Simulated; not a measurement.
Tb II, 64 electrons, occupied as [Xe] 4f9 6s1.

All-electron calculation, Dirac Kohn-Sham, LDA (Slater exchange, Perdew-Wang correlation), spin-unpolarised, spherical densities, point nucleus; open shells are shared between the two j in proportion to 2j + 1. Program: a radial shooting solver on a logarithmic mesh with Libxc functionals.

Energy parts (eV):
part                      energy
total                 -318669.73
kinetic                348483.08
electron-nucleus      -784331.19
Hartree                123961.39
exchange-correlation    -6783.00

Orbitals (lengths in bohr, moments of r in powers of bohr; <r^-3> diverges for s and p1/2):
orbital     occ.  eigenvalue (eV)      <r^4>  <r^-3>  small-component weight
1s1/2          2        -51764.04  1.066e-06       -                5.87e-02
2s1/2          2        -8582.839  0.0001678       -                1.30e-02
2p1/2          2        -8159.311  0.0001035       -                1.31e-02
2p3/2          4        -7413.562  0.0001371   10440                1.21e-02
3s1/2          2        -1908.014   0.006492       -                4.13e-03
3p1/2          2        -1723.536   0.005877       -                4.08e-03
3p3/2          4        -1569.649   0.007254    2227                3.80e-03
3d3/2          4        -1250.836   0.005206   375.8                3.69e-03
3d5/2          6        -1217.229   0.005556   332.7                3.61e-03
4s1/2          2        -382.4722     0.1603       -                1.32e-03
4p1/2          2        -310.2318     0.1819       -                1.24e-03
4p3/2          4        -275.7923     0.2253   498.7                1.14e-03
4d3/2          4        -156.6593     0.3224   71.42                9.72e-04
4d5/2          6        -150.4404     0.3457   62.25                9.45e-04
4f5/2    3.85714         -10.1038      4.177   8.466                5.38e-04
4f7/2    5.14286          -9.3154      4.817   8.101                5.25e-04
5s1/2          2         -54.0389      5.891       -                2.72e-04
5p1/2          2         -34.5577      10.32       -                2.13e-04
5p3/2          4         -30.1199      13.65   62.96                1.86e-04
5d3/2          0          -7.3718      157.9   3.089                6.35e-05
5d5/2          0          -7.1134      175.7   2.598                5.97e-05
6s1/2          1          -9.0025      361.2       -                3.55e-05
6p1/2          0          -5.8219      854.8       -                2.33e-05
6p3/2          0          -5.4231       1043   5.841                2.15e-05

The highest occupied level is 6s1/2 at -9.003 eV. For comparison, the ionisation energy in NIST's Atomic Spectra Database is 11.51 eV (semi-empirical). In exact Kohn-Sham theory the highest level is minus the ionisation energy, but local and semilocal functionals leave it too shallow, through self-interaction and a potential that decays too fast; potentials with the right tail come closer. The density falls to 0.001 e/bohr^3 at r = 4.44 bohr.

Beside tabulated values, note that spin-unpolarised runs miss the spin-polarisation part of the exchange energy of open shells.

Run time: the calculation behind this needed 0.19 s of wall time on one thread of AMD EPYC 7R43. The host was shared with other jobs, which can slow a run.
